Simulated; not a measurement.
Reactions of C$_{3}$H$_{6}$OS, SMILES `C=C(S)OC`.

Isolated molecules relaxed with PBE0-D4/def2-TZVP; ΔE leaves out vibrations. CBS: MP2 limit from def2 TZ/QZ plus the TZ coupled-cluster correction, frozen cores. This one scheme is used for every species. Functionals use def2-TZVPP. For Ge outer-core shells are correlated without core-valence functions, which leaves a few kJ/mol of doubt a bond. Scalar relativity is left out up to krypton. Each species was taken in one conformer, which may not be the lowest.

| reaction | PBE-D4 (kJ/mol) | CCSD(T)/CBS(def2) (kJ/mol) |
| --- | --- | --- |
| `C=C(S)OC` + H₂O → `C=C(O)S` + CH₃OH | 14 | 20 |
| `C=C(S)OC` + GeH₄ → `C=[C](S)[GeH3]` + CH₃OH | -21 | -37 |
| `C=C(S)OC` + `O[Si](O)(O)O` → `CO[Si](O)(O)O` + `C=C(O)S` | 22 | 24 |
| `C=C(S)OC` + `[F][Al]([SH])[Cl]` → `C[S][Al]([F])[Cl]` + `C=C(O)S` | -25 | -22 |

Largest T1 diagnostic: 0.012, for `C=C(O)S`.

Wall-clock times of runs on species here: PBE0-D4/def2-TZVP vibrational analysis (8 runs), 0.8 s to 4.1 min each. They ran on 2 to 4 threads of Arm Neoverse V1 or Arm Neoverse V2 (where recorded). Some shared hosts; development build.
